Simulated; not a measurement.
Reactions of C₂H₆OSSi (`OC1(S)C[SiH2]1`).

Calculated with an electronic-structure code (gas phase, PBE0-D4/def2-TZVP geometries, no zero-point term in ΔE). CCSD(T)/CBS adds triple-zeta CCSD(T) − MP2 to the extrapolated MP2 energy (def2 sets, frozen cores). This one scheme is used for every species, atoms too. For atomizations the MP2-based limit and the directly extrapolated one differ by several kJ/mol either way, and by 10 to 25 for some Ge, Se and Sn compounds, so smaller differences from it don't rank the levels. Double bonds are as drawn, so ΔE can hold a change between cis and trans. DFT in def2-TZVPP. B3LYP here is the variant with VWN-RPA as its local correlation; programs differ in this. Open shells (•) are unrestricted, without spin–orbit coupling. Spin–orbit coupling would lower the free atoms: a little for C, O, S, Si. One conformer a species, not always the lowest.

```
                                        reaction  PBE0-D4 (eV)  MP2/CBS(def2) (eV)  B3LYP-D4 (eV)  CCSD(T)/CBS(def2) (eV)
              `OC1(S)C[SiH2]1` → `[SiH3]O/C=C\S`         -1.29               -1.39          -1.60                   -1.46
            `OC1(S)C[SiH2]1` → `O/C([SiH3])=C/S`         -0.40               -0.39          -0.60                   -0.48
              `OC1(S)C[SiH2]1` → `COC([SiH3])=S`         -0.21               -0.20          -0.47                   -0.29
  `OC1(S)C[SiH2]1` → 2 C• + 6 H• + O• + S• + Si•         40.18               40.78          39.87                   40.04
             `OC1(S)C[SiH2]1` → `[SiH3]C1(S)CO1`          0.25                0.26           0.18                    0.23
               `OC1(S)C[SiH2]1` → `[SiH3]SC1CO1`         -0.49               -0.45          -0.52                   -0.46
`OC1(S)C[SiH2]1` + HCl → `OC1(Cl)C[SiH2]1` + H₂S          0.17                0.22           0.15                    0.19
     `OC1(S)C[SiH2]1` + H₂ → `OC1C[SiH2]1` + H₂S         -0.46               -0.35          -0.47                   -0.46
     `OC1(S)C[SiH2]1` + H₂ → `SC1C[SiH2]1` + H₂O         -0.99               -1.06          -0.95                   -1.05
                `OC1(S)C[SiH2]1` → `S[SiH]1CCO1`         -2.82               -2.92          -2.85                   -2.90
```

Largest T1 diagnostic: 0.017, for `COC([SiH3])=S`.

Wall times of runs on species here (2 to 11 atoms): PBE0-D4/def2-TZVPP single point (14 runs), 0.05 to 3.9 s each; B3LYP-D4/def2-TZVPP single point (14 runs), 0.1 to 6 s each; PBE0-D4/def2-TZVP relaxation (14 runs), 0.15 to 46 s each; CCSD(T)/def2-TZVPP single point (14 runs), 0.1 s to 3 min each; PBE0-D4/def2-TZVP vibrational analysis (11 runs), 0.15 s to 3.1 min each. They ran on 2 to 4 threads of various AMD EPYC, Arm Neoverse and Intel Xeon processors (where recorded). Some hosts were shared with other jobs. The program was a development build.
